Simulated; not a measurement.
Values are calculated unless marked as measured or tabulated.
All-electron atom: Be+ in [He] 2s1.

Level of theory: scalar-relativistic Kohn-Sham, OLYP, spin-polarised, spherical densities, finite nucleus; open shells are filled with parallel spins first; Fermi nuclear charge, rms radius 2.519 fm (a radial shooting solver on a logarithmic mesh with Libxc functionals).

Energy parts (hartree):
total: -14.33931
kinetic: 14.29979
electron-nucleus: -31.91806
Hartree: 5.84357
exchange-correlation: -2.56461

Orbitals (lengths in bohr, moments of r in powers of bohr; <r^-3> diverges for s and p1/2; r(90%) holds 90 % of the orbital's charge):
| orbital | occ. | eigenvalue (hartree) | <r^-3> | <r> | r(90%) |
|---|---|---|---|---|---|
| 1s up | 1 | -4.33603 | - | 0.4170 | 0.751 |
| 1s down | 1 | -4.32413 | - | 0.4198 | 0.758 |
| 2s up | 1 | -0.52717 | - | 2.246 | 3.47 |
| 2p up | 0 | -0.37374 | 0.4766 | 2.372 | 3.85 |

The highest occupied level is 2s up at -14.345 eV. Summed over all electrons, <r^2> = 6.402 bohr^2, which gives a Langevin (diamagnetic) susceptibility term of -5.07 x 10^-6 cm^3/mol.

Run time: the calculation behind this took 0.05 s of wall time on one thread (processor not recorded).
